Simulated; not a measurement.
Results of a calculation; reference values are marked as such.
Problem. All-electron atom: Db VI in [Rn] 5f14 (the NIST ground configuration). Level of theory: scalar-relativistic Kohn-Sham, LDA (Slater exchange, Perdew-Wang correlation), spin-polarised, spherical densities, point nucleus (a radial shooting solver on a logarithmic mesh with Libxc functionals). Some entries of the table are withheld. Estimate them.

orbital  occ.  eigenvalue (hartree)  <r> (bohr)  r(max) (bohr)
1s          2             -5964.866     0.01100            (1)
2s          2             -1178.862     0.04620            (2)
2p          6             -920.4983     0.04522        0.03477
3s          2             -311.1934         (3)         0.1109
3p          6             -241.6410         (4)         0.1176
3d         10             -194.2761      0.1173        0.09689
4s          2             -86.74296      0.2568         0.2458
4p          6             -64.21170      0.2837         0.2705
4d         10             -46.17269      0.2929         0.2729
4f         14             -28.51722      0.2806         0.2314
5s          2             -22.32817      0.5139         0.4948
5p          6             -14.97400      0.5893         0.5603
5d         10              -8.62774         (5)         0.6209
6s          2              -5.07467       1.099          1.017
6p          6              -3.28243       1.368          1.238
5f         14              -2.83087      0.8875            (6)

Solution. 
(1) 1s r(max) (bohr): 0.006172
(2) 2s r(max) (bohr): 0.03866
(3) 3s <r> (bohr): 0.1200
(4) 3p <r> (bohr): 0.1279
(5) 5d <r> (bohr): 0.6746
(6) 5f r(max) (bohr): 0.7218

Run time: the run behind this needed 0.37 s of wall time on one thread (processor not recorded).
